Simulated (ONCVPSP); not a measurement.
## Transferability test, ONCV potential for Cm

curium (Cm), optimised norm-conserving Vanderbilt (ONCV), made with ONCVPSP 4.0.1 (PBE, scalar-relativistic). Core [Xe] 4f14 5d10, reference 5f7 6s2 6p6 6d1 7s1.5 (charge +0.5). Waves: 6s+7s: rc 2.25 bohr, ncon 4, nbas 9, qcut 4 1/bohr, 2 projectors; 6p: rc 1.80 bohr, ncon 5, nbas 8, qcut 5 1/bohr, 2 projectors, debl 3.1 Ha; 6d: rc 2.60 bohr, ncon 4, nbas 7, qcut 4.2 1/bohr, 3 projectors, debl 3.9 Ha; 5f: rc 1.00 bohr, ncon 4, nbas 7, qcut 12.8 1/bohr, 1 projector. Local part: polynomial inside 0.85 bohr (lpopt 5, dvloc0 0 Ha). Core correction: Teter function, fcfact 2, rcfact 1.35.

Energies are relative to the spin-unpolarised reference configuration 5f7 6s2 6p6 6d1 7s1.5; without spin polarisation the order of configurations can differ from experiment.

```
valence configuration  charge  ΔE all-electron (eV)  error AE − PS (meV)
  5f7 6s2 6p6 6d1 7s2       0                -2.900                 +1.6
  5f7 6s2 6p6 6d1 7s1      +1                 4.242                 -2.7
```

**Question.** What are ΔE and the potential's error for 5f8 6s2 6p6 6d0 7s1?

**Answer.** ΔE = 0.113 eV all-electron; the error (AE − PS) is -84 meV.

**Question.** What are ΔE and the potential's error for 5f7 6s2 6p6 6d1 7s0?

**Answer.** ΔE = 17.073 eV all-electron; the error (AE − PS) is -13 meV.

Note: ghosts flagged at negative energy: s at -489.2 eV, p at -261.1 eV; GHOST(+) flagged for s at 42.4 eV, d at 67.9 eV. A true bound ghost makes a file unfit for plane-wave use.

Run time: the ONCVPSP run behind this took 6.4 s of wall time on one thread (processor not recorded).
